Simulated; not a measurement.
Species: Ac5+. Configuration: [Hg] 6p4 (the NIST ground configuration). Method: scalar-relativistic Kohn-Sham, PBE, spin-polarised, spherical densities, finite nucleus; open shells are filled with parallel spins first (spin-orbit coupling, left out, can overturn this in heavy ions); Fermi nuclear charge, rms radius 5.6697 fm; computed with a radial shooting solver on a logarithmic mesh with Libxc functionals.

Normalised radial functions P(r) = r R(r), r in bohr:

| r | 5p down | 6p up |
|---|---|---|
| 0.002109 | 0.0149 | 0.0065 |
| 0.003275 | 0.0299 | 0.0130 |
| 0.005086 | 0.0589 | 0.0256 |
| 0.007834 | 0.1104 | 0.0479 |
| 0.01216 | 0.1957 | 0.0849 |
| 0.01889 | 0.3071 | 0.1332 |
| 0.02932 | 0.3825 | 0.1657 |
| 0.04553 | 0.2711 | 0.1168 |
| 0.0707 | -0.1434 | -0.0636 |
| 0.1098 | -0.5277 | -0.2281 |
| 0.1704 | -0.1004 | -0.0353 |
| 0.2647 | 0.7340 | 0.3166 |
| 0.4109 | 0.1238 | -0.0002 |
| 0.633 | -1.1997 | -0.4881 |
| 0.9828 | -1.0430 | 0.0861 |
| 1.526 | -0.2555 | 0.8650 |
| 2.369 | -0.0156 | 0.6115 |
| 3.679 | -0.0001 | 0.1164 |
| 5.713 | 0.0000 | 0.0040 |

5p down: eigenvalue -223.97 eV, 3 radial nodes at r = 0.0623, 0.179, 0.426 bohr, <r> = 0.803 bohr, 90 % of the charge inside 1.14 bohr. 6p up: eigenvalue -65.051 eV, 4 radial nodes at r = 0.0622, 0.177, 0.411, 0.946 bohr, <r> = 1.82 bohr, 90 % of the charge inside 2.57 bohr.

Cost: the run behind this took 0.32 s on one thread (processor not recorded).
